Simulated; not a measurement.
`[F][AlH][CH2][SiH2]S` + `[SH][GeH3]` → `[F][AlH][GeH3]` + `SC[SiH2]S`  (redistribution)

Calculated with an electronic-structure code (gas phase, PBE0-D4/def2-TZVP geometries, no zero-point term in ΔE). CCSD(T)/CBS is the MP2 limit (def2-TZVPP, def2-QZVPP) plus CCSD(T) − MP2 in def2-TZVPP, frozen cores. DFT in def2-TZVPP. For Ge outer-core shells are correlated without core-valence functions, which leaves a few kJ/mol of doubt a bond. Scalar relativity is left out up to krypton. Each species was taken in one conformer, which may not be the lowest. Close contacts that the SMILES don't draw, and that count in the energies: S···Al 2.56 Å in `[F][AlH][CH2][SiH2]S`.

`[F][AlH][CH2][SiH2]S`:

Z-matrix (Å, degrees):
```
Al
C 1 1.992
Si 1 2.872 2 39.3
F 1 1.667 2 113.6 3 -104.4
S 1 2.560 2 86.9 3 -6.8
H 1 1.581 2 122.2 3 101.2
H 2 1.093 1 110.0 3 116.7
H 2 1.092 1 114.9 3 -119.3
H 3 1.483 1 115.3 2 100.5
H 3 1.484 1 133.6 2 -88.7
H 5 1.346 1 88.1 2 -89.9
```

`[SH][GeH3]`:

```xyz
6

S    -0.515   -1.096    1.224
Ge    0.312    0.120   -0.444
H    -1.325   -0.124    1.674
H     1.018    1.370    0.103
H    -0.806    0.535   -1.412
H     1.316   -0.805   -1.143
```

`[F][AlH][GeH3]`:

```xyz
7

F    -1.479    2.104   -0.371
Al   -1.077    0.760    0.503
Ge    0.813   -0.590   -0.334
H    -1.961    0.468    1.780
H     0.307   -1.709   -1.265
H     1.828    0.246   -1.131
H     1.569   -1.279    0.818
```

`SC[SiH2]S`:

Cartesian coordinates in Å:
```
S -0.737 1.482 1.231
C 0.439 0.111 1.091
Si 0.638 -0.456 -0.687
S -1.230 -0.984 -1.586
H -1.799 0.819 0.743
H 0.163 -0.703 1.764
H 1.397 0.512 1.436
H 1.286 0.629 -1.464
H 1.448 -1.701 -0.745
H -1.606 0.291 -1.785
```

(1) Is it downhill or uphill in electronic energy at CCSD(T)/CBS, and by how much? (An estimate is asked.)

(2) What do these levels give: r2SCAN-D4, ωB97M-V, r2SCAN, PBE0, HF/def2-TZVPP, MP2/def2-TZVPP, SCS-MP2/def2-TZVPP, CCSD/def2-TZVPP, CCSD(T)/def2-TZVPP, MP2/def2-QZVPP, MP2/CBS(def2), CCSD/CBS(def2)? (Best estimate.)

Largest T1 diagnostic among the species: 0.013.

Results:

(1) Computed: Uphill: ΔE = +1.24 eV.

(2) Computed: r2SCAN-D4 1.34, ωB97M-V 1.31, r2SCAN 1.34, PBE0 1.25, HF/def2-TZVPP 1.20, MP2/def2-TZVPP 1.35, SCS-MP2/def2-TZVPP 1.29, CCSD/def2-TZVPP 1.25, CCSD(T)/def2-TZVPP 1.27, MP2/def2-QZVPP 1.33, MP2/CBS(def2) 1.32, CCSD/CBS(def2) 1.22 eV.

In def2-TZVPP, CCSD(T) changes the Hartree–Fock value by +0.06 eV (the triples alone add +0.02 eV) and MP2 changes it by +0.14 eV. The D4 term adds +0.04 eV with B3LYP and +0.02 eV with PBE0; it sums over pairs of atoms, weighted by their polarisabilities, and B3LYP, whose exchange is more repulsive, gets the larger term. From PBE to PBE0 (25 % exact exchange), in def2-TZVPP and without D4, ΔE moves by +0.06 eV.

B3LYP here is the variant with VWN-RPA as its local correlation; programs differ in this.

Wall-clock times of runs on species here (6 to 11 atoms): PBE0-D4/def2-TZVPP single point (4 runs), 1.6 to 4.7 s each on 2 to 4 threads; r2SCAN-D4/def2-TZVPP single point (4 runs), 2.6 to 7 s each on 2 to 4 threads; wB97M-V/def2-TZVPP single point (4 runs), 6.5 to 17 s each on 2 to 4 threads; MP2/def2-QZVPP single point (4 runs), 7.5 to 29 s each on 2 to 4 threads; PBE0-D4/def2-TZVP vibrational analysis (3 runs), 33 s to 3 min each on 2 threads; CCSD(T)/def2-TZVPP single point (4 runs), 3 s to 6.8 min each on 2 to 4 threads, plus one NVIDIA H100 GPU for one of the runs. They ran on various AMD EPYC, Arm Neoverse and Intel Xeon processors (where recorded). Some hosts and some GPUs were shared with other jobs. The program was a development build.
